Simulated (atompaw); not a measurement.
**What one change does to a pseudopotential (californium, PAW (atompaw))**

| Item | Value |
| --- | --- |
| Element | Cf (Z = 98) |
| Generator | atompaw 4.2.0.5 |
| Type | PAW |
| Functional | PBE |
| Relativity | scalar-relativistic |
| Frozen core | [Xe] 4f14 5d10 |
| Valence charge | 20 |
| Reference configuration | 5f10 6s2 6p6 6d0.5 7s1.5 7p0 |
| Partial waves | 6s (bound); 7s (bound); 6p (bound); 7p (bound, empty); 6d (bound); 6d channel at 2.65 Ry; 5f (bound); 5f channel at 0.3 Ry |
| Local potential | ultrasoft scheme with l = 4 at 0.5 Ry, radius 2.70 bohr |
| Core correction | smooth core density matched at 2.95 bohr |
| Augmentation charge | besselshape compensation charge, radius 2.30 bohr; PAW radius 3.00 bohr; waves and projectors: bloechl |

All-electron outer shells of the reference configuration (PBE, scalar-relativistic, ld1.x):

| shell | level (eV) | outermost node (bohr) | outermost maximum (bohr) |
| --- | --- | --- | --- |
| 5p | -262.13 | 0.37 | 0.63 |
| 5d | -126.36 | 0.39 | 0.71 |
| 6s | -56.19 | 0.69 | 1.18 |
| 6p | -24.06 | 0.79 | 1.44 |
| 7s | -3.99 | 1.56 | 3.29 |
| 5f | -3.98 | 0.38 | 0.87 |
| 7p | -0.94 | 2.06 | 5.16 |
| 6d | -0.78 | 0.95 | 2.44 |

Change: local potential troulliermartins scheme with l = 4 at 0.5 Ry, radius 2.70 bohr.

Cutoffs: the cutoffs (Ry, on a coarse ladder) from which the occupation-weighted sum of valence levels, in a spherical-Bessel basis at the reference potential, stays within 10 and 1 mRy of its value at 400 Ry; they do not see the model core or the augmentation charge, which bear on the density cutoff.

Question: What does the change do?

Answer: The potential gets harder (30 Ry and 40 Ry → 35 Ry and 40 Ry); neither file shows a bound ghost.

```csv
quantity,base,changed
"cutoff, loose",30 Ry,35 Ry
"cutoff, tight",40 Ry,40 Ry
loose cutoff by channel (10 mRy a level),"s 12 Ry, p 15 Ry, d 8 Ry, f 21 Ry","s 12 Ry, p 15 Ry, d 12 Ry, f 25 Ry"
bound ghosts,none,none
s: phases at 3.01 bohr within 0.05 rad from the reference energy up to (Ry; the scan ends near 5),3.1,2.3
p: phases at 3.01 bohr within 0.05 rad from the reference energy up to (Ry; the scan ends near 5),to the end of the scan,4.2
d: phases at 3.01 bohr within 0.05 rad from the reference energy up to (Ry; the scan ends near 5),to the end of the scan,to the end of the scan
f: phases at 3.01 bohr within 0.05 rad from the reference energy up to (Ry; the scan ends near 5),1.6,1.6
lowest overlap eigenvalue by channel,"s 0.46, p 0.60, d 0.80, f 0.93","s 0.47, p 0.67, d 0.77, f 1.00"
```

 The cutoffs see the waves, projectors and local potential, not the compensation charge or the core.

Run times: of two timed runs behind this, the shorter took 92 s of wall time and the longer 95 s, on one thread (processor not recorded).
